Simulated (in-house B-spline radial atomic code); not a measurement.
# Ionising Po with different functionals

Computed with a radial B-spline atomic code at the basis-set limit: four-component Dirac-Coulomb Hamiltonian, Fermi nucleus of rms radius 5.5628 fm, spin-restricted, spherical fractional occupations for the functionals, and exact exchange of hybrids averaged over the configuration. The ionisation energy is the difference of two self-consistent energies, [Xe] 4f14 5d10 6s2 6p4 → [Xe] 4f14 5d10 6s2 6p3, without Breit or QED terms; ε is the level of the shell that loses the electron (mean over j). The electron is taken from both j subshells in proportion to 2j + 1, so the result is a j average, not the step between ground levels.

| method | rung | ΔSCF (eV) | -ε(6p) (eV) |
| --- | --- | --- | --- |
| BHandHLYP | global hybrid | ? | ? |
| PBE0 | global hybrid | 9.40 | 6.83 |
| B97-1 | global hybrid | 9.31 | 6.58 |
| wB97X | range-separated hybrid | ? | ? |

(1) What does BHandHLYP give?

(2) What does wB97X give?

(3) Among the functionals, which spreads more, the ΔSCF values or the orbital energies?

(4) How do they compare with the NIST value?

## Answers

(1) ΔSCF 9.29 eV, and -ε(6p) = 7.74 eV.

(2) ΔSCF 9.30 eV, and -ε(6p) = 8.99 eV.

(3) The orbital energies: ΔSCF values span about 0.12 eV and the orbital energies 2.42 eV; here energy differences depend much less on the functional than eigenvalues do.

(4) NIST lists 8.418 eV (measured, ground level to ground level). Errors run from +0.87 to +0.98 eV. The correlated functionals all miss on the same side by more than they spread, so the cause is common to them (Breit-QED terms, spin polarisation, the choice among j levels, multiplet and fine-structure energies, or a listed next ion that isn't the cheapest removal here) and closeness doesn't rank the functionals.

Run times: 4 timed runs behind this needed 3.7 to 18 s of wall time each, on one thread (processor not recorded).
